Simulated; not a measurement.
Results of a calculation; reference values are marked as such.
Species: the neodymium ion Nd+. Configuration: [Xe] 4f4 6s1. Level of theory: Dirac Kohn-Sham, revPBE, spin-unpolarised, spherical densities, point nucleus; open shells fill j = l - 1/2 first (a radial shooting solver on a logarithmic mesh with Libxc functionals).

Spin-orbit splittings of the eigenvalues, e(l+1/2) - e(l-1/2), with zeta = 2 splitting/(2l+1) and mean radii in bohr:

| shell | occ. | splitting (eV) | zeta (eV) | <r> j=l-1/2 | <r> j=l+1/2 |
|---|---|---|---|---|---|
| 2p | 6 | 520.0 | 346.7 | 0.08422 | 0.09063 |
| 3p | 6 | 103.8 | 69.22 | 0.2556 | 0.2680 |
| 3d | 10 | 22.44 | 8.977 | 0.2394 | 0.2433 |
| 4p | 6 | 22.48 | 14.99 | 0.6239 | 0.6520 |
| 4d | 10 | 3.970 | 1.588 | 0.7016 | 0.7117 |
| 4f | 4 | 0.4028 | 0.1151 | 1.101 | 1.121 |
| 5p | 6 | 3.017 | 2.012 | 1.663 | 1.753 |
| 5d | 0 | 0.2110 | 0.08438 | 2.837 | 2.900 |
| 6p | 0 | 0.2741 | 0.1827 | 5.024 | 5.242 |

Time and hardware: the run behind this took 0.18 s (wall time) on one thread of Arm Neoverse V2. The host was shared with other jobs, which can slow a run.
